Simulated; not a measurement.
Reactions of `BC(F)Cl`.

Program: an electronic-structure code. Geometries: PBE0-D4/def2-TZVP. ΔE: electronic, gas phase. CBS: MP2 limit from def2 TZ/QZ plus the TZ coupled-cluster correction, frozen cores. This one scheme is used for every species. Scalar relativity is left out up to krypton. Each species was taken in one conformer, which may not be the lowest. Close contacts that the SMILES don't draw, and that count in the energies: Cl···B 2.15 Å in `BC(F)Cl`; Cl···B 2.39 Å in `CBC(F)Cl`.

| reaction | CCSD/CBS(def2) (kJ/mol) |
| --- | --- |
| `BC(F)Cl` + `N[SiH2]CO` → `BN[SiH2]CO` + `FCCl` | -130 |
| `BC(F)Cl` + H–F → `BC(F)F` + HCl | 22 |
| `BC(F)Cl` + `CB(C)CO` → `OBC(F)Cl` + `CB(C)C` | -249 |
| `BC(F)Cl` + `CBBN` → `BBN` + `CBC(F)Cl` | -9 |
| `BC(F)Cl` + `BC` → `BC(F)BC` + HCl | -76 |
| `BC(F)Cl` + `CSC=N` → `BN=CSC` + `FCCl` | -109 |
| `BC(F)Cl` + H₂ → `FCCl` + BH₃ | -14 |
| `BC(F)Cl` + `C[NH][ZnH]` → `B[N](C)[ZnH]` + `FCCl` | -157 |
| `BC(F)Cl` + H₂O → `OC(F)Cl` + BH₃ | 49 |
| `BC(F)Cl` + H₂ → `BCCl` + H–F | -108 |

Problem. Give the CCSD(T)/CBS values in the same order. (An estimate is asked.)

Solution. The program gave: -125, 31, -245, -6, -71, -107, -4, -154, 54, -99 kJ/mol.

Largest T1 diagnostic: 0.016, for `B[N](C)[ZnH]`.

Wall times of runs on species here (2 to 14 atoms): PBE0-D4/def2-TZVP relaxation (23 runs), 0.15 s to 1.7 min each; PBE0-D4/def2-TZVP vibrational analysis (18 runs), 0.15 s to 3.1 min each. They ran on 2 to 4 threads of various AMD EPYC, Arm Neoverse and Intel Xeon processors (where recorded). Some hosts were shared, so the times are rough. The program was a development build.
